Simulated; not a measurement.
Consider the ligand exchange at the Si–C bond: `C=C(C)[SiH2]F` + `OCO` → `OCO[SiH2]F` + `C=CC`.

Gas-phase electronic energies from the program, PBE0-D4/def2-TZVP geometries. CCSD(T)/CBS adds triple-zeta CCSD(T) − MP2 to the extrapolated MP2 energy (def2 sets, frozen cores). This one scheme is used for every species. Functionals use def2-TZVPP. B3LYP here is the variant with VWN-RPA as its local correlation; programs differ in this. One conformer a species, not always the lowest.

```tsv
level	ΔE (kcal/mol)	difference from CCSD(T)/CBS
PBE-D4	-21.7	3.0
r2SCAN-D4	-24.5	0.2
PBE0-D4	-22.7	2.0
B3LYP-D4	-24.9	-0.2
ωB97X-V	-24.6	0.1
ωB97M-V	-24.7	0.0
B2PLYP	-25.7	-1.0
PBE	-22.1	2.6
r2SCAN	-24.6	0.1
PBE0	-23.1	1.6
B3LYP	-25.6	-0.9
HF/def2-TZVPP	-28.9	-4.2
MP2/def2-TZVPP	-24.9	-0.2
SCS-MP2/def2-TZVPP	-25.6	-0.9
CCSD/def2-TZVPP	-25.4	-0.7
CCSD(T)/def2-TZVPP	-24.8	-0.1
HF/def2-QZVPP	-29.2	-4.5
MP2/def2-QZVPP	-24.9	-0.2
SCS-MP2/def2-QZVPP	-25.6	-0.9
HF/CBS(def2)	-29.2	-4.5
MP2/CBS(def2)	-24.7	0.0
CCSD/CBS(def2)	-25.3	-0.6
CCSD(T)/CBS	-24.7	0
```

Largest T1 diagnostic among the species: 0.012.

In def2-TZVPP, CCSD(T) changes the Hartree–Fock value by +4.1 kcal/mol (the triples alone add +0.6 kcal/mol) and MP2 changes it by +4.0 kcal/mol. From PBE to PBE0 (25 % exact exchange), in def2-TZVPP and without D4, ΔE moves by −0.9 kcal/mol.

CCSD(T)/CBS has its own doubt, a few kJ/mol and more with outer-core shells, so smaller differences from it don't rank the levels.

Wall times of runs on species here (7 to 12 atoms): PBE-D4/def2-TZVPP single point (4 runs), 1.1 to 2.1 s each on 2 to 4 threads; B97M-V/def2-TZVPP single point, 3.1 s on 2 threads; wB97M-V/def2-TZVPP single point (4 runs), 3.3 to 9 s each on 2 to 4 threads; CCSD(T)/def2-TZVPP single point (4 runs), 11 s to 2.1 min each on 2 to 4 threads. They ran on various AMD EPYC and Arm Neoverse processors (where recorded). Some hosts were shared, and the program was a development build.
